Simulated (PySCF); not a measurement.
## Rn(76+) (radon, charge +76): Hartree-Fock from Schrödinger to Dirac-Coulomb-Breit

Occupied: 1s1/2, 2s1/2, 2p1/2, 2p3/2. Hartree-Fock calculated with PySCF 2.14 in an uncontracted even-tempered set (15 s from 22 bohr⁻², ratio 2.7; 13 p from 26 bohr⁻², ratio 2.7), Gaussian nucleus throughout. NR is non-relativistic, sf-X2C the spin-free one-electron X2C Hamiltonian, X2C adds the bare one-electron spin-orbit term, X2C-SNSO screens it by Boettger's factors, DC is four-component Dirac-Coulomb, and the Gaunt and Breit terms are added at first order (total energies over the DC spinors, levels after relaxing the spinors in that mean field). QED terms are absent. Levels marked empty are virtual spinors of this ion.

```tsv
level (eV)	NR	sf-X2C	X2C	X2C-SNSO
1s1/2	-95110.0	-106540.2	-106499.9	-106502.0
2s1/2	-21896.6	-25259.5	-25249.4	-25249.9
2p1/2	-21447.7	-22566.5	-24705.1	-24642.0
2p3/2	-21447.7	-22566.5	-21781.7	-21798.7
3s1/2 (empty)	-9207.2	-10293.7	-10291.9	-10292.0
3p1/2 (empty)	-9063.5	-9525.4	-10107.6	-10090.7
3p3/2 (empty)	-9063.5	-9525.4	-9306.4	-9311.1
```

Problem. Where do the four-component calculations put these levels?

Solution. 1s1/2: DC -106650.2, DC+Gaunt -106260.2, DC+Breit -106285.4; 2s1/2: DC -25273.4, DC+Gaunt -25228.5, DC+Breit -25231.8; 2p1/2: DC -24662.8, DC+Gaunt -24584.3, DC+Breit -24591.5; 2p3/2: DC -21813.5, DC+Gaunt -21764.6, DC+Breit -21771.9; 3s1/2 (empty): DC -10297.7, DC+Gaunt -10285.4, DC+Breit -10287.0; 3p1/2 (empty): DC -10096.3, DC+Gaunt -10075.7, DC+Breit -10078.4; 3p3/2 (empty): DC -9314.3, DC+Gaunt -9301.4, DC+Breit -9304.1 (eV).

```csv
Hamiltonian,E (hartree),E − E(DC) (hartree),CPU seconds
NR,-14051.9478,1485.8921,0.14
sf-X2C,-15487.0068,50.8331,0.11
X2C,-15530.4053,7.4345,0.11
X2C-SNSO,-15528.1807,9.6591,0.11
DC,-15537.8398,0.0000,5.7
DC+Gaunt,-15514.3281,23.5117,9.6
DC+Breit,-15516.3162,21.5237,29
```

Weight of the small component: 1s1/2 0.109, 2s1/2 0.0261, 2p1/2 0.0260, 2p3/2 0.0228, 3s1/2 0.0104, 3p1/2 0.0103, 3p3/2 0.00947.

Koopmans' value for the highest occupied level at DC+Breit: 21771.9 eV, against an ionisation energy of 21770 ± 110 eV (theoretical estimate listed by NIST; NIST Atomic Spectra Database, ionization energies); the former lacks relaxation, correlation, QED and recoil.

The whole ladder took 46 s of wall time on 1 thread of Intel(R) Xeon(R) 6975P-C (shared host), launched as `OMP_NUM_THREADS=1 python relrun2.py TASK.json OUT` (a driver that calls PySCF for each Hamiltonian).
